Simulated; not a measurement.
Born–Oppenheimer molecular dynamics of BFH₈N₂O₂ (14 atoms, charge 0, multiplicity 1). It starts from a rough guess of a transition structure, not a stationary point.

Theory: UKS B3LYP-D4/STO-3G.

| Property | Result |
| --- | --- |
| ensemble | NVE (velocity Verlet) |
| time step | 0.5 fs |
| steps asked | 150 |
| starting velocities drawn for | 100 K |
| seed | 86778 |

Frames 1 fs apart, positions in Å, forces in eV/Å.

Velocities at 5.0 fs (Å/ps):

```
B 6.34 4.47 18.80
N -1.69 7.92 1.54
O -4.33 -2.09 -0.40
O 1.12 2.78 -6.66
H 12.38 -21.56 2.20
F 3.74 -8.11 -0.47
H -2.38 0.20 -14.34
N -4.66 1.86 -7.22
H 6.68 -11.83 -2.66
H -2.85 -5.15 -2.91
H 20.94 -4.90 7.24
H -12.58 -18.80 8.73
H -23.07 6.92 3.41
H 1.83 13.27 -3.58
```

```xyz
14
Properties=species:S:1:pos:R:3:forces:R:3 time_fs=5.0 energy_less_start_eV=-0.482 T=409
B -0.488 0.295 -1.055 1.36 1.28 2.86
N 0.198 -1.121 -0.270 -0.31 -1.44 -0.38
O -1.812 -0.018 -1.338 -2.08 0.60 -1.27
O 0.314 0.809 -2.101 2.36 0.60 0.34
H 0.112 0.767 1.233 -0.49 1.33 -0.33
F -0.402 1.335 0.187 0.24 -1.93 -1.06
H 0.525 -0.787 0.932 0.12 -0.16 -0.39
N 0.611 0.061 1.994 0.59 -1.24 1.46
H -0.544 -1.946 -0.238 1.26 1.77 -0.04
H 1.007 -1.579 -0.875 -1.37 1.10 1.22
H -2.262 0.713 -1.966 1.36 -1.36 1.28
H 1.267 1.093 -1.685 -2.25 -0.63 -0.78
H 1.580 0.376 2.393 -1.59 -0.40 -1.04
H 0.024 -0.170 2.894 0.79 0.49 -1.87
14
Properties=species:S:1:pos:R:3:forces:R:3 time_fs=6.0 energy_less_start_eV=-0.716 T=557
B -0.481 0.300 -1.035 0.72 1.23 1.99
N 0.196 -1.113 -0.269 -0.20 -1.71 -0.42
O -1.816 -0.020 -1.339 -0.99 0.04 -0.44
O 0.316 0.812 -2.107 1.40 0.14 0.65
H 0.121 0.752 1.234 -0.64 1.56 -0.36
F -0.398 1.326 0.186 0.20 -1.81 -1.16
H 0.523 -0.788 0.916 0.12 -0.25 -0.35
N 0.606 0.063 1.988 0.48 -1.52 1.39
H -0.532 -1.950 -0.241 1.07 1.85 0.04
H 0.998 -1.579 -0.872 -1.19 1.19 1.17
H -2.235 0.703 -1.953 0.83 -0.61 0.62
H 1.244 1.071 -1.680 -1.35 -0.29 -0.61
H 1.550 0.381 2.392 -0.87 -0.19 -0.92
H 0.029 -0.154 2.881 0.42 0.34 -1.60
14
Properties=species:S:1:pos:R:3:forces:R:3 time_fs=7.0 energy_less_start_eV=-0.940 T=699
B -0.473 0.306 -1.013 0.02 1.01 1.00
N 0.194 -1.107 -0.267 -0.12 -1.16 -0.16
O -1.822 -0.022 -1.339 0.39 -1.00 0.87
O 0.318 0.815 -2.113 -0.27 -0.47 0.67
H 0.125 0.752 1.231 -0.58 1.38 -0.19
F -0.394 1.317 0.185 0.14 -1.53 -1.21
H 0.523 -0.791 0.897 0.09 -0.22 -0.24
N 0.602 0.063 1.982 0.06 -1.54 0.24
H -0.509 -1.935 -0.243 0.42 1.39 0.13
H 0.977 -1.567 -0.858 -0.51 0.99 0.72
H -2.201 0.686 -1.935 0.02 0.66 -0.50
H 1.209 1.047 -1.681 0.28 0.23 -0.10
H 1.512 0.384 2.382 0.35 0.19 -0.52
H 0.039 -0.136 2.854 -0.29 0.05 -0.73
14
Properties=species:S:1:pos:R:3:forces:R:3 time_fs=8.0 energy_less_start_eV=-0.911 T=681
B -0.466 0.314 -0.990 -0.60 0.67 -0.03
N 0.192 -1.101 -0.266 -0.06 0.17 0.37
O -1.827 -0.024 -1.340 1.57 -1.98 2.11
O 0.321 0.818 -2.119 -2.09 -1.05 0.52
H 0.124 0.765 1.226 -0.35 0.86 0.15
F -0.390 1.306 0.183 0.04 -1.10 -1.21
H 0.523 -0.796 0.875 0.04 -0.09 -0.03
N 0.598 0.062 1.976 -0.39 -1.32 -1.59
H -0.483 -1.908 -0.244 -0.63 0.40 0.22
H 0.952 -1.546 -0.837 0.58 0.51 -0.07
H -2.166 0.676 -1.921 -0.66 1.89 -1.56
H 1.177 1.025 -1.682 2.08 0.73 0.56
H 1.477 0.390 2.367 1.65 0.61 0.01
H 0.045 -0.117 2.820 -1.17 -0.30 0.54
14
Properties=species:S:1:pos:R:3:forces:R:3 time_fs=9.0 energy_less_start_eV=-0.771 T=594
B -0.459 0.321 -0.968 -1.05 0.27 -1.00
N 0.190 -1.096 -0.265 0.01 1.79 0.94
O -1.831 -0.028 -1.339 1.97 -1.92 2.39
O 0.322 0.820 -2.125 -2.89 -1.29 0.68
H 0.119 0.786 1.223 -0.05 0.20 0.52
F -0.386 1.295 0.181 -0.09 -0.55 -1.15
H 0.523 -0.801 0.853 0.00 0.09 0.25
N 0.594 0.061 1.970 -0.43 -0.90 -2.98
H -0.462 -1.877 -0.243 -1.79 -0.83 0.27
H 0.933 -1.521 -0.817 1.73 -0.09 -0.94
H -2.137 0.684 -1.922 -0.74 2.03 -1.71
H 1.164 1.010 -1.679 2.88 0.93 0.81
H 1.458 0.401 2.352 2.23 0.79 0.35
H 0.040 -0.100 2.791 -1.78 -0.53 1.56
14
Properties=species:S:1:pos:R:3:forces:R:3 time_fs=10.0 energy_less_start_eV=-0.810 T=619
B -0.453 0.329 -0.946 -1.32 -0.12 -1.86
N 0.188 -1.089 -0.263 0.13 2.58 1.07
O -1.835 -0.033 -1.337 1.69 -0.62 1.57
O 0.321 0.821 -2.130 -2.05 -1.12 1.48
H 0.113 0.809 1.225 0.22 -0.39 0.80
F -0.382 1.284 0.178 -0.23 0.07 -1.01
H 0.524 -0.807 0.833 -0.02 0.24 0.56
N 0.589 0.059 1.961 -0.06 -0.33 -2.83
H -0.459 -1.854 -0.240 -2.33 -1.54 0.25
H 0.929 -1.496 -0.806 2.21 -0.43 -1.37
H -2.115 0.710 -1.938 -0.31 0.88 -0.80
H 1.178 1.003 -1.667 2.03 0.73 0.28
H 1.459 0.419 2.340 1.63 0.53 0.30
H 0.019 -0.089 2.776 -1.57 -0.49 1.57
14
Properties=species:S:1:pos:R:3:forces:R:3 time_fs=11.0 energy_less_start_eV=-0.924 T=689
B -0.448 0.337 -0.926 -1.45 -0.50 -2.61
N 0.186 -1.081 -0.261 0.27 1.79 0.54
O -1.837 -0.038 -1.334 1.29 0.98 0.43
O 0.320 0.822 -2.134 -0.42 -0.77 2.51
H 0.110 0.829 1.234 0.37 -0.77 0.87
F -0.378 1.273 0.174 -0.36 0.71 -0.78
H 0.524 -0.809 0.819 -0.03 0.33 0.81
N 0.584 0.056 1.950 0.32 0.23 -1.30
H -0.477 -1.844 -0.234 -1.78 -1.17 0.12
H 0.947 -1.475 -0.807 1.55 -0.31 -1.03
H -2.095 0.744 -1.962 0.13 -0.60 0.37
H 1.211 1.004 -1.654 0.38 0.37 -0.60
H 1.476 0.442 2.331 0.33 -0.04 0.03
H -0.017 -0.082 2.776 -0.60 -0.25 0.64
14
Properties=species:S:1:pos:R:3:forces:R:3 time_fs=12.0 energy_less_start_eV=-0.838 T=634
B -0.444 0.344 -0.908 -1.49 -0.88 -3.27
N 0.184 -1.071 -0.258 0.37 0.08 -0.30
O -1.838 -0.043 -1.330 1.10 2.14 -0.37
O 0.318 0.822 -2.136 0.92 -0.49 3.25
H 0.110 0.841 1.252 0.38 -0.88 0.69
F -0.375 1.262 0.170 -0.44 1.31 -0.41
H 0.525 -0.809 0.812 -0.04 0.33 0.90
N 0.580 0.054 1.939 0.52 0.64 0.58
H -0.511 -1.846 -0.227 -0.49 -0.10 -0.07
H 0.978 -1.456 -0.818 0.21 0.03 -0.23
H -2.075 0.773 -1.982 0.32 -1.65 1.17
H 1.247 1.008 -1.646 -1.03 0.08 -1.26
H 1.495 0.465 2.322 -0.87 -0.59 -0.21
H -0.059 -0.077 2.781 0.53 -0.03 -0.47
14
Properties=species:S:1:pos:R:3:forces:R:3 time_fs=13.0 energy_less_start_eV=-0.582 T=472
B -0.442 0.351 -0.893 -1.48 -1.25 -3.85
N 0.183 -1.061 -0.255 0.45 -1.41 -0.91
O -1.839 -0.046 -1.327 1.13 2.66 -0.70
O 0.316 0.822 -2.137 1.60 -0.33 3.54
H 0.114 0.845 1.276 0.22 -0.71 0.26
F -0.371 1.252 0.166 -0.47 1.87 0.07
H 0.524 -0.805 0.814 -0.08 0.25 0.79
N 0.576 0.052 1.928 0.61 0.78 2.13
H -0.551 -1.849 -0.221 0.76 0.87 -0.25
H 1.012 -1.438 -0.832 -1.03 0.29 0.50
H -2.052 0.786 -1.992 0.26 -2.07 1.46
H 1.274 1.012 -1.650 -1.79 -0.10 -1.53
H 1.507 0.483 2.312 -1.55 -0.95 -0.31
H -0.095 -0.073 2.783 1.36 0.08 -1.20
14
Properties=species:S:1:pos:R:3:forces:R:3 time_fs=14.0 energy_less_start_eV=-0.401 T=356
B -0.441 0.356 -0.882 -1.43 -1.63 -4.34
N 0.182 -1.052 -0.253 0.51 -2.17 -1.08
O -1.839 -0.048 -1.325 1.34 2.58 -0.54
O 0.316 0.822 -2.135 1.60 -0.30 3.43
H 0.119 0.843 1.303 -0.06 -0.32 -0.36
F -0.368 1.243 0.162 -0.47 2.37 0.60
H 0.523 -0.799 0.823 -0.15 0.15 0.48
N 0.572 0.051 1.918 0.64 0.63 3.11
H -0.583 -1.843 -0.217 1.55 1.36 -0.39
H 1.036 -1.417 -0.840 -1.77 0.34 0.90
H -2.026 0.780 -1.988 0.04 -1.86 1.24
H 1.284 1.016 -1.668 -1.90 -0.14 -1.42
H 1.504 0.491 2.298 -1.63 -1.07 -0.23
H -0.119 -0.068 2.773 1.73 0.06 -1.40
14
Properties=species:S:1:pos:R:3:forces:R:3 time_fs=15.0 energy_less_start_eV=-0.416 T=365
B -0.441 0.360 -0.874 -1.31 -1.99 -4.68
N 0.181 -1.045 -0.251 0.52 -2.17 -0.83
O -1.838 -0.048 -1.322 1.66 1.85 0.13
O 0.316 0.821 -2.132 0.93 -0.40 2.96
H 0.124 0.837 1.325 -0.37 0.16 -1.02
F -0.365 1.236 0.158 -0.47 2.82 1.09
H 0.521 -0.792 0.837 -0.22 0.05 0.08
N 0.569 0.050 1.911 0.58 0.26 3.37
H -0.601 -1.825 -0.217 1.80 1.34 -0.47
H 1.043 -1.392 -0.841 -1.92 0.18 0.92
H -2.001 0.757 -1.972 -0.31 -1.03 0.48
H 1.277 1.019 -1.700 -1.37 -0.06 -0.99
H 1.486 0.489 2.282 -1.13 -0.94 0.02
H -0.127 -0.063 2.750 1.62 -0.07 -1.08
14
Properties=species:S:1:pos:R:3:forces:R:3 time_fs=16.0 energy_less_start_eV=-0.496 T=414
B -0.443 0.362 -0.871 -1.11 -2.26 -4.86
N 0.180 -1.039 -0.250 0.46 -1.50 -0.28
O -1.836 -0.047 -1.319 2.03 0.58 1.24
O 0.317 0.821 -2.127 -0.45 -0.64 2.21
H 0.126 0.833 1.339 -0.57 0.47 -1.51
F -0.362 1.229 0.154 -0.48 3.19 1.48
H 0.516 -0.784 0.851 -0.27 -0.02 -0.29
N 0.566 0.049 1.905 0.37 -0.15 2.73
H -0.602 -1.794 -0.222 1.48 0.82 -0.51
H 1.033 -1.366 -0.832 -1.47 -0.15 0.58
H -1.978 0.724 -1.953 -0.73 0.35 -0.73
H 1.257 1.021 -1.741 -0.17 0.16 -0.28
H 1.458 0.479 2.267 -0.09 -0.55 0.43
H -0.119 -0.058 2.717 0.99 -0.29 -0.22
```

Of the whole run (75 fs, mean temperature of the second half 476 K): The conserved energy stayed within 0.82 meV per atom of its start (net change -0.3 meV per atom), so the integration is sound. The system heated up, since it started high on the potential surface and ran downhill. A run of 0.075 ps of so small a system gives no equilibrium averages. The orbitals stay closed-shell, which can raise the energy where a bond breaks towards radicals; this wasn't checked here. Limits of this set-up: minimal basis.

Run time: 11 min on 1 thread of Arm Neoverse V1, with other jobs on the host, peak memory 0.15 GiB.
